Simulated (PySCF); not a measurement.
Spectra and structures to be paired. Computed, not measured: TDDFT B3LYP/def2-SVPD, vertical, gas phase, core orbitals frozen in the response, def2 core potentials past Kr in PySCF 2.14.0, density-fitted response routines. Geometries: PBE0-D3(BJ)/def2-SVP; one conformer of each isolated species. Triplets are in the Tamm–Dancoff approximation. Atoms past krypton carry core potentials; spin–orbit coupling is left out. Ions are computed without counter-ions or solvent.

A. `O[c-]12->[Zr+]345([Cl])([Cl])([Cl])<-[cH]([cH]->3[cH]->41)[cH]->52`
B. `C1CCC21[C@H](CC2)F`
C. `FC(F)CS`
D. `FCSCF`
E. `[N]#[Os-]([Cl])([Cl])([Cl])[Cl]`

Lowest singlet levels (six at most, fewer where fewer were computed) with oscillator strengths:

1. 166 nm (f 0.009); 161 nm (f 0.012); 160 nm (f 0.054); 158 nm (f 0.001); 156 nm (f 0.022); 156 nm (f 0.010); T1 7.37 eV
2. 314 nm (f 0.009); 304 nm (f 0.008); 290 nm (f 0.008); 277 nm (f 0.019); 270 nm (f 0.014); 258 nm (f 0.016); T1 3.62 eV
3. 220 nm (f 0.003); 205 nm (f 0.036); 188 nm (f 0.020); 173 nm (f 0.016); 164 nm (f 0.016); 156 nm (f 0.028); T1 5.19 eV
4. 206 nm (f 0.001); 184 nm (f 0.049); 174 nm (f 0.021); 163 nm (f 0.017); 159 nm (f 0.014); 157 nm (f 0.001); T1 5.56 eV
5. 461 nm (f 0.001 summed over 2 states); 446 nm (f 0.000); 333 nm (f 0.002 summed over 2 states); 312 nm (f 0.000); 308 nm (f 0.000); 295 nm (f 0.000); T1 2.26 eV

Question: Match each spectrum to its molecule.

Answer: 1 = B, 2 = A, 3 = C, 4 = D, 5 = E.
- A: S1 at 3.94 eV, HOMO→LUMO (91%); for S1 the Löwdin share of zirconium is at most 14% in HOMO and 57% in LUMO (ligand-to-metal charge transfer by this measure); HOMO -7.40 and LUMO -2.47 eV.
- B: S1 at 7.47 eV, HOMO→LUMO (98%); Löwdin shares by element: HOMO carbon 57% or more (atoms not listed hold the other 43%); LUMO carbon 29% or more, hydrogen 8% or more (atoms not listed hold the other 63%); HOMO -7.85 and LUMO 0.48 eV.
- C: S1 at 5.63 eV, HOMO→LUMO (80%), HOMO→LUMO+1 (11%); Löwdin shares by element: HOMO sulfur 76%, carbon 10% or more, hydrogen 6% or more; LUMO sulfur 46%, hydrogen 20% or more, carbon 12% or more (atoms not listed hold the other 22%); HOMO -6.99 and LUMO -0.09 eV.
- D: S1 at 6.01 eV, HOMO→LUMO (97%); Löwdin shares by element: HOMO sulfur 73%, carbon 16%; LUMO sulfur 60%, carbon 19%, hydrogen 4% or more (atoms not listed hold the other 17%); HOMO -7.41 and LUMO -0.09 eV; point group C2.
- E: S1 at 2.69 eV, HOMO→LUMO/LUMO+1 (99%); for S1 the Löwdin share of osmium is 52% in HOMO and 46% in LUMO; HOMO -3.06 and LUMO 1.07 eV; point group C4v, 4 of its 8 listed states under f = 0.0005.

A slash joins orbitals within 0.01 eV of each other, whose weights are summed (≥ marks a lower bound).

Time and hardware: 5 timed runs behind this (TDDFT B3LYP/def2-SVPD; inputs of 6 to 19 atoms) needed 16 s to 15 min of wall time each (median 31 s), on one thread of Intel Xeon at 2.5 GHz (where recorded). Some hosts were shared with other jobs.
